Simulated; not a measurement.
`C[O][Ge]([F])([F])[F]` → `[CH2]` (triplet) + `[OH][Ge]([F])([F])[F]`  (formal loss of a carbene)

Gas-phase electronic energies from the program, PBE0-D4/def2-TZVP geometries. CCSD(T)/CBS is the MP2 limit (def2-TZVPP, def2-QZVPP) plus CCSD(T) − MP2 in def2-TZVPP, frozen cores. This one scheme is used for every species. DFT in def2-TZVPP. HSE06 is defined as in plane-wave codes. Triplets are unrestricted, without spin–orbit coupling. For Ge outer-core shells are correlated without core-valence functions, which leaves a few kJ/mol of doubt a bond. Scalar relativity is left out up to krypton. Each species was taken in one conformer, which may not be the lowest.

CCSD(T)/CBS gives +379.4 kJ/mol.

Problem. Another level gave +368.6 kJ/mol. Which?
A. BHLYP/def2-TZVPP
B. ωB97X-V/def2-TZVPP
C. LC-ωPBE/def2-TZVPP
D. HSE06/def2-TZVPP

Solution. C. LC-ωPBE 368.6, HSE06 372.7, ωB97X-V 394.7, BHLYP 359.8 kJ/mol.

Largest T1 diagnostic among the species: 0.012.

From r2SCAN to r2SCAN0 (25 % exact exchange), in def2-TZVPP and without D4, ΔE moves by −6.0 kJ/mol. In def2-TZVPP, CCSD(T) changes the Hartree–Fock value by +126.5 kJ/mol (the triples alone add +10.5 kJ/mol) and MP2 changes it by +133.8 kJ/mol.

CCSD(T)/CBS has its own doubt, a few kJ/mol and more with outer-core shells, so smaller differences from it don't rank the levels.

Wall times of runs on species here (3 to 9 atoms): LC-wPBE/def2-TZVPP single point (3 runs), 0.55 to 9.5 s each on 2 to 4 threads; CCSD(T)/def2-TZVPP single point (3 runs), 1 to 81 s each on 2 to 4 threads, plus one NVIDIA H100 GPU for one of the runs. They ran on AMD EPYC 7R13 or Arm Neoverse V1 (where recorded). Some hosts and some GPUs were shared with other jobs. The program was a development build.
